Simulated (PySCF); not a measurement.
**CH3F3GeO3**

The system: CH3F3GeO3, a molecule; neutral, singlet. The structure, one conformer, was relaxed in the gas phase by PBE0-D3(BJ)/def2-SVP. No frequency run checks that it is a minimum.

SMILES: [OH][Ge]([OH])([OH])[C](F)(F)F

| atom | x (Å) | y (Å) | z (Å) |
| --- | --- | --- | --- |
| O1 | -0.331 | 1.440 | -1.235 |
| Ge2 | -0.337 | -0.001 | -0.227 |
| O3 | -1.772 | 0.034 | 0.785 |
| O4 | -0.349 | -1.441 | -1.236 |
| C5 | 1.288 | -0.037 | 0.915 |
| F6 | 1.306 | -1.120 | 1.696 |
| F7 | 2.396 | -0.053 | 0.167 |
| F8 | 1.344 | 1.038 | 1.705 |
| H9 | -0.107 | 1.249 | -2.153 |
| H10 | -2.284 | 0.841 | 0.656 |
| H11 | -1.127 | -1.988 | -1.075 |

Shieldings: GIAO PBE0/pcSseg-1. Shifts are against computed references at the same level: C TMS (σ 184.4 ppm), H TMS (σ 31.27 ppm). Core levels by delta-SCF with SCAN, pcX-2 on the ionised atom and pcseg-1 elsewhere, spin-free X2C; from the vacuum level, for chosen atoms.

(1) Give the shieldings and core levels atom by atom.

(2) By CAM-B3LYP/def2-SVPD (TDDFT singlets, Tamm-Dancoff triplets, ionisation by delta-SCF), where does absorption start, and what does vertical ionisation take?

## Answers

(1) 
| atoms | bonded to | σ (ppm) | δ (ppm) | core level (eV) |
| --- | --- | --- | --- | --- |
| O1 | 1 Ge + 1 H | 289.9 | - | 1s 538.87 |
| Ge2 | 1 C + 3 O | 1342.9 | - | - |
| O3 | 1 Ge + 1 H | 292.2 | - | 1s 538.90 |
| O4 | 1 Ge + 1 H | 289.1 | - | 1s 538.86 |
| C5 | 3 F + 1 Ge | 54.2 | 130.2 | 1s 297.82 |
| F6 | 1 C | 250.3 | - | 1s 694.06 |
| F7 | 1 C | 250.5 | - | - |
| F8 | 1 C | 250.1 | - | - |
| H9 | 1 O | 29.72 | 1.55 | - |
| H10 H11 | 1 O | 29.73 | 1.54 | - |

Values are those of this one static structure; atoms that internal rotation interchanges would show their mean in an NMR spectrum.

(2) The lowest singlet lies at 7.64 eV (f 0.153), the lowest triplet at 6.97 eV; vertical ionisation takes 11.66 eV.

Shieldings and excitations lack spin-orbit coupling, which matters at and next to atoms heavier than Zn.

Cost: 3 timed runs behind this (inputs of 11 atoms) took 18 s to 3.6 min of wall time each, on one thread of Intel Xeon 6975P-C. For example: PBE0/pcSseg-1 NMR shielding, 18 s; TDDFT CAM-B3LYP/def2-SVPD, 3.6 min. The times give a sense of scale, and aren't a controlled comparison. The hosts were shared with other jobs.
